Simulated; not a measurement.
A set of 12 reactions (substitution), with CCSD(T)/CBS values in kJ/mol:

```tsv
reaction	ΔE
`CN=C=[Se]` + `NBCN` → `CNBCN` + `N=C=[Se]`	18.7
`FC1(F)C=C1` + CH₃OH → `COC1(F)C=C1` + H–F	-19.5
`CB(N)[SiH2]Cl` + `[SH][GeH3]` → `C[S][GeH3]` + `NB[SiH2]Cl`	57.6
`C=C[Si](O)(O)S` + `CCCO` → `C=COCCC` + `O[SiH](O)S`	52.9
`NCC[SiH2]F` + `[SiH3][SeH]` → `NC[Se][SiH3]` + `C[SiH2]F`	-8.9
`CC1(C)CCCCC1` + `C[NH][InH][OH]` → `C[N](C)[InH][OH]` + `CC1CCCCC1`	29.7
`FC(F)C(F)(F)C(F)F` + HCl → `FC(F)Cl` + `FC(F)C(F)F`	25.8
`CCNN` + `OB(F)F` → `CCOB(F)F` + `NN`	24.4
`O=C[SiH2][CH2][InH2]` + H₂S → `O=C[SiH2]CS` + `[InH3]`	58.6
`CC(C)(C)F` + `[NH2][InH2]` → `CC(C)(C)[NH][InH2]` + H–F	0.1
`O=CC(F)(F)[SiH3]` + HCl → `O=CC(F)(F)Cl` + SiH₄	30.4
`CCC(C)CO` + `[OH][Sn][Br]` → `C[O][Sn][Br]` + `CCCCO`	49.9
```

Calculated with an electronic-structure code (gas phase, PBE0-D4/def2-TZVP geometries, no zero-point term in ΔE). CBS: MP2 limit from def2 TZ/QZ plus the TZ coupled-cluster correction, frozen cores. This one scheme is used for every species. Functionals use def2-TZVPP. B3LYP here is the variant with VWN-RPA as its local correlation; programs differ in this. Elements past krypton have def2 core potentials. For Br, Ge, In, Se, Sn outer-core shells are correlated without core-valence functions, which leaves a few kJ/mol of doubt a bond. Scalar relativity is left out up to krypton. Each species was taken in one conformer, which may not be the lowest.

Q: Give the mean, mean absolute and largest difference (level minus CCSD(T)/CBS, kJ/mol) for: PBE-D4, PBE0-D4, B3LYP-D4, B2PLYP, r2SCAN, PBE0, B3LYP, MP2/def2-TZVPP, CCSD/def2-TZVPP, HF/def2-QZVPP, SCS-MP2/def2-QZVPP, HF/CBS(def2), MP2/CBS(def2), CCSD/CBS(def2). (Estimate.)

A: Computed: 
```json
{"level": "PBE-D4", "mean": "-3.6", "mean absolute": "7.3", "largest": "-13.3"}
{"level": "PBE0-D4", "mean": "-1.2", "mean absolute": "5.7", "largest": "12.0"}
{"level": "B3LYP-D4", "mean": "-2.3", "mean absolute": "7.3", "largest": "17.3"}
{"level": "B2PLYP", "mean": "-1.2", "mean absolute": "6.8", "largest": "20.9"}
{"level": "r2SCAN", "mean": "-0.8", "mean absolute": "7.5", "largest": "25.1"}
{"level": "PBE0", "mean": "-0.8", "mean absolute": "8.0", "largest": "22.9"}
{"level": "B3LYP", "mean": "-1.4", "mean absolute": "11.4", "largest": "36.7"}
{"level": "MP2/def2-TZVPP", "mean": "-0.7", "mean absolute": "3.8", "largest": "-10.2"}
{"level": "CCSD/def2-TZVPP", "mean": "1.3", "mean absolute": "2.9", "largest": "8.1"}
{"level": "HF/def2-QZVPP", "mean": "2.4", "mean absolute": "13.9", "largest": "46.8"}
{"level": "SCS-MP2/def2-QZVPP", "mean": "-0.8", "mean absolute": "1.9", "largest": "5.0"}
{"level": "HF/CBS(def2)", "mean": "2.4", "mean absolute": "13.9", "largest": "46.8"}
{"level": "MP2/CBS(def2)", "mean": "-0.6", "mean absolute": "4.3", "largest": "-11.9"}
{"level": "CCSD/CBS(def2)", "mean": "1.4", "mean absolute": "2.0", "largest": "6.3"}
```

The largest T1 diagnostic in the set is 0.016, for `N=C=[Se]` (customary mark 0.02).

CCSD(T)/CBS is a level of theory with its own doubt, and the functionals carry their triple-zeta basis error, so these figures describe this set and don't rank the functionals.

Wall times of runs on species here (2 to 24 atoms): PBE-D4/def2-TZVPP single point (46 runs), 0.2 to 18 s each on 2 to 5 threads, plus one NVIDIA H100 GPU for 9 of the runs; PBE0-D4/def2-TZVPP single point (46 runs), 0.15 to 20 s each on 2 to 5 threads, plus one NVIDIA H100 GPU for 9 of the runs; PBE0-D4/def2-TZVP relaxation (46 runs), 0.6 s to 2.8 min each on 2 to 5 threads, plus one NVIDIA H100 GPU for 9 of the runs; MP2/def2-QZVPP single point (38 runs), 3.2 to 39 s each on 2 to 5 threads, plus one NVIDIA H100 GPU for 9 of the runs; CCSD(T)/def2-TZVPP single point (46 runs), 0.25 s to 16 min each on 2 to 5 threads, plus one NVIDIA H100 GPU for 10 of the runs; PBE0-D4/def2-TZVP vibrational analysis (33 runs), 1.2 s to 4.2 min each on 2 to 4 threads, plus one NVIDIA H100 GPU for 2 of the runs. They ran on various AMD EPYC, Arm Neoverse and Intel Xeon processors (where recorded). Some hosts and some GPUs were shared, so the times are rough. The program was a development build.
